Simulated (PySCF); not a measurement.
Here is a job for PySCF.
```python
from pyscf import gto, scf, dft

mol = gto.Mole()
mol.atom = '''
    Si   -0.00000000   -0.00000000   -1.11647694
    S     0.00000000    0.00000000    0.97691732
'''
mol.basis = 'sto-3g'
mol.charge = 1
mol.spin = 1
mol.verbose = 4
mol.build()

mf = dft.UKS(mol)
mf.xc = 'b3lyp'
mf.kernel()
```

**Question.** What does this run give for the number of basis functions, HOMO energy, Mulliken (on the basis functions themselves) charges in atom order, nuclear repulsion energy?

**Answer.** 
- number of basis functions = 18
- HOMO energy = -11.83 eV
- Mulliken (on the basis functions themselves) charges in atom order = Si1 0.76, S2 0.24
- nuclear repulsion energy = 56.6237 Eh

These values belong to the state on which the SCF converged, which isn't shown to be the lowest.
